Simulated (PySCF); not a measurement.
Ga(F)2(OH)(AsH3) (AsF2GaH4O), SMILES [AsH3].[OH][Ga]([F])[F] (of its parts, which are bonded in the computed structure), neutral, multiplicity 1.

Geometry: PBE0-D3(BJ)/def2-SVP. The values are those of a single conformer.

The numbers are results of TDDFT-ωB97X/def2-SVPD in PySCF, not measurements.

Vertical excitations. Isolated molecule, no solvent.

Computed UV-visible absorptions:
```json
[
 {"state": "S1", "energy (eV)": "7.12", "λ (nm)": "174", "f": "0.176", "main pairs": "HOMO→LUMO 64 %"},
 {"state": "S2", "energy (eV)": "7.68", "λ (nm)": "161", "f": "0.065", "main pairs": "HOMO→LUMO+1 63 %"},
 {"state": "S3", "energy (eV)": "7.78", "λ (nm)": "159", "f": "0.075", "main pairs": "HOMO→LUMO+2 68 %, HOMO−1→LUMO+2 11 %"},
 {"state": "S4", "energy (eV)": "7.88", "λ (nm)": "157", "f": "0.198", "main pairs": "HOMO−1→LUMO 52 %, HOMO→LUMO 10 %"},
 {"state": "S5", "energy (eV)": "8.18", "λ (nm)": "152", "f": "0.133", "main pairs": "HOMO−2→LUMO 52 %, HOMO→LUMO+3 15 %"},
 {"state": "S6", "energy (eV)": "8.81", "λ (nm)": "141", "f": "0.002", "main pairs": "HOMO→LUMO+4 35 %, HOMO−1→LUMO+1 20 %, HOMO−1→LUMO+2 11 %, HOMO→LUMO+5 5 %"},
 {"state": "S7", "energy (eV)": "8.88", "λ (nm)": "140", "f": "0.029", "main pairs": "HOMO−3→LUMO 55 %, HOMO−3→LUMO+3 8 %"},
 {"state": "S8", "energy (eV)": "8.92", "λ (nm)": "139", "f": "0.031", "main pairs": "HOMO−4→LUMO 16 %, HOMO→LUMO+3 16 %, HOMO−1→LUMO+2 14 %"},
 {"state": "S9", "energy (eV)": "8.95", "λ (nm)": "139", "f": "0.086", "main pairs": "HOMO−4→LUMO 17 %, HOMO→LUMO+3 15 %, HOMO−1→LUMO+1 12 %, HOMO−6→LUMO 6 %"},
 {"state": "S10", "energy (eV)": "9.09", "λ (nm)": "136", "f": "0.014", "main pairs": "HOMO−4→LUMO 26 %, HOMO−1→LUMO+1 18 %, HOMO→LUMO+5 9 %, HOMO→LUMO+6 7 %"},
 {"state": "T1", "energy (eV)": "6.61", "λ (nm)": "188", "f": "0", "main pairs": "HOMO→LUMO 60 %, HOMO→LUMO+1 13 %"},
 {"state": "T2", "energy (eV)": "6.81", "λ (nm)": "182", "f": "0", "main pairs": "HOMO→LUMO+1 52 %, HOMO−1→LUMO+1 15 %, HOMO→LUMO 10 %, HOMO−2→LUMO+1 9 %"},
 {"state": "T3", "energy (eV)": "6.83", "λ (nm)": "181", "f": "0", "main pairs": "HOMO→LUMO+2 62 %, HOMO−1→LUMO+2 17 %, HOMO−2→LUMO+2 11 %"},
 {"state": "T4", "energy (eV)": "7.24", "λ (nm)": "171", "f": "0", "main pairs": "HOMO−1→LUMO 62 %"}
]
```
Triplets are in the Tamm–Dancoff approximation, which puts them higher than full response would, so one can lie above its singlet here.
